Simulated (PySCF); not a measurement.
Optical rotation: `C1(F)=C[C@@H](C#C)[C@H]1Br`, C₆H₄BrF

Geometry:
```csv
atom,x (Å),y (Å),z (Å)
C1,2.602,-0.294,0.153
C2,1.508,0.082,-0.153
C3,0.175,0.513,-0.490
C4,-0.642,1.058,0.672
C5,-1.529,0.076,0.592
F6,-2.642,-0.227,1.252
C7,-0.915,-0.611,-0.583
Br8,-0.310,-2.443,-0.300
H9,3.566,-0.617,0.410
H10,0.199,1.160,-1.372
H11,-0.509,1.920,1.294
H12,-1.503,-0.619,-1.500
```

Computed with TDDFT CAM-B3LYP/aug-cc-pVDZ circular dichroism and optical rotation, one conformer, gas phase in PySCF 2.14.0. Geometry: GFN2-xTB.

The calculation is non-relativistic, which matters for the atoms heavier than Zn.

Stereocentres: C3 S, C7 R.

Question: What is the specific rotation at 633, 589.3, 546, 436, 405, 365, 355 nm?

Answer: [α] in deg dm⁻¹ (g/mL)⁻¹:
| λ (nm) | origin-invariant length gauge | modified velocity gauge | length gauge (centre of mass) | isotropic polarisability (au) |
| --- | --- | --- | --- | --- |
| 633 | +62.4 | +62.4 | +62.6 | 89.2 |
| 589.3 | +75.4 | +75.2 | +75.5 | 89.6 |
| 546 | +92.9 | +92.6 | +93.1 | 90.1 |
| 436 | +182.8 | +181.5 | +183.1 | 92.2 |
| 405 | +234.4 | +232.4 | +234.8 | 93.1 |
| 365 | +343.2 | +339.2 | +343.6 | 94.9 |
| 355 | +382.8 | +378.0 | +383.2 | 95.4 |

Question: And for the mirror image at 589.3 nm?

Answer: -75.4 deg dm⁻¹ (g/mL)⁻¹ (origin-invariant length gauge): the same size and the opposite sign.

Question: What is the molar rotation [Φ] = [α]·M/100 of the geometry above at 589.3 nm?

Answer: With M = 175.00 g/mol, +131.9 deg cm² dmol⁻¹ (origin-invariant length gauge).

The first excitation lies at 5.81 eV (213 nm) with R = -7.2 × 10⁻⁴⁰ esu² cm² (velocity form).

The PySCF run behind this (12 atoms in its input) took 2.6 min of wall time on one thread of Arm Neoverse V1, with a peak memory of 1.2 GiB. The host was shared with other jobs, which can slow a run.
